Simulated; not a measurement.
**Molecular dynamics of FH₂NOSi**

input.yaml

```yaml
crystal:
  periodic: [false, false, false]
  atoms:
    - { symbol: "N", position_ang: [-0.388638, 0.838674, -0.345887] }
    - { symbol: Si, position_ang: [0.09557, -0.654478, -0.03043] }
    - { symbol: O, position_ang: [0.931835, -0.315694, 1.255068] }
    - { symbol: F, position_ang: [-0.113764, -2.072222, -0.694983] }
    - { symbol: H, position_ang: [0.405239, 0.805763, 0.788208] }
    - { symbol: H, position_ang: [-0.93024, 1.397946, -0.971978] }
basis:
  gaussian: { orbitals: def2-SVPD }
hamiltonian:
  xc: { name: BHLYP }
md:
  timestep: 0.5
  n_steps: 200
  ensemble: nve
  temperature: 100.0
  initial_velocities: maxwell_boltzmann
  seed: 7098
```

Run as:

```bash
$ dft run input.yaml --threads 2 --pin off --max-ram 3072MiB --backend cpu --events-out ev --progress --plain --runs-dir out
```

It starts at the highest image of a converged band. Of that band: Neighbouring images differ by up to 1.6 eV, so the band resolves the path poorly. A vibrational analysis at the climbing image gives one clearly imaginary mode, 2029i cm⁻¹: a first-order saddle point.

Output, in part (one step line in 4, the closing report, with atoms numbered from 0):

```
md step     0: t =     0.00 fs  T =   100.0 K  F+E_penalty+E_count = -14154.27436890 eV  E_kin = 0.051704 eV  conserved = -14154.22266490 eV  (27 SCF iters)
md step     4: t =     2.00 fs  T =    78.3 K  F+E_penalty+E_count = -14154.26306775 eV  E_kin = 0.040503 eV  conserved = -14154.22256520 eV  (27 SCF iters)
md step     8: t =     4.00 fs  T =    53.7 K  F+E_penalty+E_count = -14154.25023328 eV  E_kin = 0.027789 eV  conserved = -14154.22244426 eV  (27 SCF iters)
md step    12: t =     6.00 fs  T =    78.1 K  F+E_penalty+E_count = -14154.26283126 eV  E_kin = 0.040379 eV  conserved = -14154.22245231 eV  (34 SCF iters)
md step    16: t =     8.00 fs  T =   169.2 K  F+E_penalty+E_count = -14154.30958579 eV  E_kin = 0.087463 eV  conserved = -14154.22212273 eV  (33 SCF iters)
md step    20: t =    10.00 fs  T =   515.0 K  F+E_penalty+E_count = -14154.48739876 eV  E_kin = 0.266284 eV  conserved = -14154.22111448 eV  (33 SCF iters)
md step    24: t =    12.00 fs  T =  1494.7 K  F+E_penalty+E_count = -14154.99711556 eV  E_kin = 0.772805 eV  conserved = -14154.22431017 eV  (33 SCF iters)
md step    28: t =    14.00 fs  T =  1989.1 K  F+E_penalty+E_count = -14155.25139245 eV  E_kin = 1.028446 eV  conserved = -14154.22294642 eV  (31 SCF iters)
md step    32: t =    16.00 fs  T =  2557.0 K  F+E_penalty+E_count = -14155.55190814 eV  E_kin = 1.322055 eV  conserved = -14154.22985287 eV  (32 SCF iters)
md step    36: t =    18.00 fs  T =  2075.4 K  F+E_penalty+E_count = -14155.29535106 eV  E_kin = 1.073069 eV  conserved = -14154.22228176 eV  (29 SCF iters)
md step    40: t =    20.00 fs  T =  2142.9 K  F+E_penalty+E_count = -14155.32950521 eV  E_kin = 1.107968 eV  conserved = -14154.22153690 eV  (31 SCF iters)
md step    44: t =    22.00 fs  T =  3077.8 K  F+E_penalty+E_count = -14155.82320687 eV  E_kin = 1.591366 eV  conserved = -14154.23184085 eV  (31 SCF iters)
md step    48: t =    24.00 fs  T =  2484.0 K  F+E_penalty+E_count = -14155.50049898 eV  E_kin = 1.284349 eV  conserved = -14154.21615027 eV  (31 SCF iters)
md step    52: t =    26.00 fs  T =  3320.0 K  F+E_penalty+E_count = -14155.94711595 eV  E_kin = 1.716574 eV  conserved = -14154.23054146 eV  (32 SCF iters)
md step    56: t =    28.00 fs  T =  2605.0 K  F+E_penalty+E_count = -14155.56728927 eV  E_kin = 1.346907 eV  conserved = -14154.22038199 eV  (33 SCF iters)
md step    60: t =    30.00 fs  T =  3209.8 K  F+E_penalty+E_count = -14155.88341180 eV  E_kin = 1.659606 eV  conserved = -14154.22380588 eV  (33 SCF iters)
md step    64: t =    32.00 fs  T =  3688.5 K  F+E_penalty+E_count = -14156.13568377 eV  E_kin = 1.907085 eV  conserved = -14154.22859859 eV  (33 SCF iters)
md step    68: t =    34.00 fs  T =  4109.3 K  F+E_penalty+E_count = -14156.35447203 eV  E_kin = 2.124678 eV  conserved = -14154.22979390 eV  (35 SCF iters)
md step    72: t =    36.00 fs  T =  4097.0 K  F+E_penalty+E_count = -14156.34303695 eV  E_kin = 2.118317 eV  conserved = -14154.22471968 eV  (36 SCF iters)
md step    76: t =    38.00 fs  T =  3478.2 K  F+E_penalty+E_count = -14156.01927808 eV  E_kin = 1.798368 eV  conserved = -14154.22090988 eV  (36 SCF iters)
md step    80: t =    40.00 fs  T =  4020.4 K  F+E_penalty+E_count = -14156.30713426 eV  E_kin = 2.078727 eV  conserved = -14154.22840757 eV  (33 SCF iters)
md step    84: t =    42.00 fs  T =  3430.0 K  F+E_penalty+E_count = -14155.99102205 eV  E_kin = 1.773443 eV  conserved = -14154.21757911 eV  (33 SCF iters)
md step    88: t =    44.00 fs  T =  4167.9 K  F+E_penalty+E_count = -14156.38747161 eV  E_kin = 2.154957 eV  conserved = -14154.23251460 eV  (29 SCF iters)
md step    92: t =    46.00 fs  T =  3289.9 K  F+E_penalty+E_count = -14155.92369328 eV  E_kin = 1.700989 eV  conserved = -14154.22270470 eV  (29 SCF iters)
md step    96: t =    48.00 fs  T =  2759.8 K  F+E_penalty+E_count = -14155.64872992 eV  E_kin = 1.426903 eV  conserved = -14154.22182678 eV  (33 SCF iters)
md step   100: t =    50.00 fs  T =  2918.1 K  F+E_penalty+E_count = -14155.73951557 eV  E_kin = 1.508758 eV  conserved = -14154.23075793 eV  (27 SCF iters)
md step   104: t =    52.00 fs  T =  2510.0 K  F+E_penalty+E_count = -14155.52004147 eV  E_kin = 1.297777 eV  conserved = -14154.22226433 eV  (27 SCF iters)
md step   108: t =    54.00 fs  T =  2610.6 K  F+E_penalty+E_count = -14155.57757323 eV  E_kin = 1.349808 eV  conserved = -14154.22776524 eV  (33 SCF iters)
md step   112: t =    56.00 fs  T =  1467.7 K  F+E_penalty+E_count = -14154.98034782 eV  E_kin = 0.758855 eV  conserved = -14154.22149316 eV  (29 SCF iters)
md step   116: t =    58.00 fs  T =  1694.5 K  F+E_penalty+E_count = -14155.10084745 eV  E_kin = 0.876131 eV  conserved = -14154.22471651 eV  (31 SCF iters)
md step   120: t =    60.00 fs  T =  1535.9 K  F+E_penalty+E_count = -14155.02431286 eV  E_kin = 0.794105 eV  conserved = -14154.23020794 eV  (31 SCF iters)
md step   124: t =    62.00 fs  T =  1082.0 K  F+E_penalty+E_count = -14154.78745866 eV  E_kin = 0.559433 eV  conserved = -14154.22802580 eV  (31 SCF iters)
md step   128: t =    64.00 fs  T =  1110.3 K  F+E_penalty+E_count = -14154.79859928 eV  E_kin = 0.574084 eV  conserved = -14154.22451501 eV  (33 SCF iters)
md step   132: t =    66.00 fs  T =  1003.7 K  F+E_penalty+E_count = -14154.73947463 eV  E_kin = 0.518957 eV  conserved = -14154.22051779 eV  (34 SCF iters)
md step   136: t =    68.00 fs  T =  2192.0 K  F+E_penalty+E_count = -14155.36286225 eV  E_kin = 1.133365 eV  conserved = -14154.22949775 eV  (32 SCF iters)
md step   140: t =    70.00 fs  T =  2295.8 K  F+E_penalty+E_count = -14155.40542465 eV  E_kin = 1.187004 eV  conserved = -14154.21842067 eV  (32 SCF iters)
md step   144: t =    72.00 fs  T =  3033.2 K  F+E_penalty+E_count = -14155.79742667 eV  E_kin = 1.568277 eV  conserved = -14154.22914968 eV  (32 SCF iters)
md step   148: t =    74.00 fs  T =  2524.3 K  F+E_penalty+E_count = -14155.52818494 eV  E_kin = 1.305171 eV  conserved = -14154.22301345 eV  (32 SCF iters)
md step   152: t =    76.00 fs  T =  2753.0 K  F+E_penalty+E_count = -14155.64579471 eV  E_kin = 1.423401 eV  conserved = -14154.22239356 eV  (35 SCF iters)
md step   156: t =    78.00 fs  T =  3601.7 K  F+E_penalty+E_count = -14156.09365707 eV  E_kin = 1.862216 eV  conserved = -14154.23144063 eV  (28 SCF iters)
md step   160: t =    80.00 fs  T =  3589.0 K  F+E_penalty+E_count = -14156.07941413 eV  E_kin = 1.855651 eV  conserved = -14154.22376336 eV  (28 SCF iters)
md step   164: t =    82.00 fs  T =  4142.4 K  F+E_penalty+E_count = -14156.36891790 eV  E_kin = 2.141778 eV  conserved = -14154.22713976 eV  (28 SCF iters)
md step   168: t =    84.00 fs  T =  3667.7 K  F+E_penalty+E_count = -14156.11810434 eV  E_kin = 1.896330 eV  conserved = -14154.22177479 eV  (33 SCF iters)
md step   172: t =    86.00 fs  T =  4088.2 K  F+E_penalty+E_count = -14156.33899888 eV  E_kin = 2.113750 eV  conserved = -14154.22524901 eV  (33 SCF iters)
md step   176: t =    88.00 fs  T =  4051.3 K  F+E_penalty+E_count = -14156.32116591 eV  E_kin = 2.094661 eV  conserved = -14154.22650524 eV  (32 SCF iters)
md step   180: t =    90.00 fs  T =  3963.6 K  F+E_penalty+E_count = -14156.27588529 eV  E_kin = 2.049329 eV  conserved = -14154.22655613 eV  (31 SCF iters)
md step   184: t =    92.00 fs  T =  3927.1 K  F+E_penalty+E_count = -14156.25723016 eV  E_kin = 2.030482 eV  conserved = -14154.22674830 eV  (32 SCF iters)
md step   188: t =    94.00 fs  T =  3228.5 K  F+E_penalty+E_count = -14155.88962493 eV  E_kin = 1.669259 eV  conserved = -14154.22036612 eV  (28 SCF iters)
md step   192: t =    96.00 fs  T =  3829.4 K  F+E_penalty+E_count = -14156.21043016 eV  E_kin = 1.979936 eV  conserved = -14154.23049429 eV  (32 SCF iters)
md step   196: t =    98.00 fs  T =  2922.6 K  F+E_penalty+E_count = -14155.73118398 eV  E_kin = 1.511082 eV  conserved = -14154.22010195 eV  (31 SCF iters)
md step   200: t =   100.00 fs  T =  3197.1 K  F+E_penalty+E_count = -14155.88447801 eV  E_kin = 1.653007 eV  conserved = -14154.23147087 eV  (29 SCF iters)
Total energy: -14155.88463977 eV, -520.2191653085 hartree
Atom 0 at    -0.413175     0.901869    -0.367699 Å, force     1.360096    -3.286189     1.158467 eV/Å
Atom 1 at     0.137483    -0.669345     0.021253 Å, force    -1.040429     2.407741    -0.857778 eV/Å
Atom 2 at     0.930845    -0.417692     1.228776 Å, force     2.546513    -0.921496     3.444951 eV/Å
Atom 3 at    -0.130275    -2.034973    -0.702661 Å, force    -0.554409    -0.104548    -0.850834 eV/Å
Atom 4 at    -0.069576     1.525552     0.346242 Å, force    -0.347331     0.237655    -0.496521 eV/Å
Atom 5 at    -0.955342     1.131112    -1.104910 Å, force    -1.964439     1.666838    -2.398286 eV/Å
Dipole moment:    -0.542246     0.267341    -0.706280 e Å
```

The run went to its last step. The conserved energy stayed within 2 meV per atom of its start (net change -1.5 meV per atom), so the integration is sound. The kinetic energy rose, since the run started high on the potential surface and went downhill. A run of 0.1 ps of so small a system gives no equilibrium averages. The orbitals stay closed-shell, which can raise the energy where a bond breaks towards radicals; this wasn't checked here.

Between its relaxed ends the band would form O3–H5 and break N1–H5. These pairs go: O3–H5 1.32 → 2.36 Å, N1–H5 1.38 → 1.01 Å. In the last frame they stand as before the step (other bonds may differ from the relaxed reactants and products). Also parted: Si2–H5 1.70 → 2.23 Å. It ends as one piece, FH2NOSi. Pairs count as bonded within 1.25 times the sum of covalent radii (0.12 Å more for H–H).

Last frame:

```xyz
6
Properties=species:S:1:pos:R:3
N -0.413 0.902 -0.368
Si 0.138 -0.669 0.021
O 0.931 -0.418 1.229
F -0.130 -2.035 -0.703
H -0.070 1.526 0.346
H -0.955 1.131 -1.105
```

Run time: 5.4 min on 2 threads of Arm Neoverse V2 (shared host), peak memory 0.2 GiB.
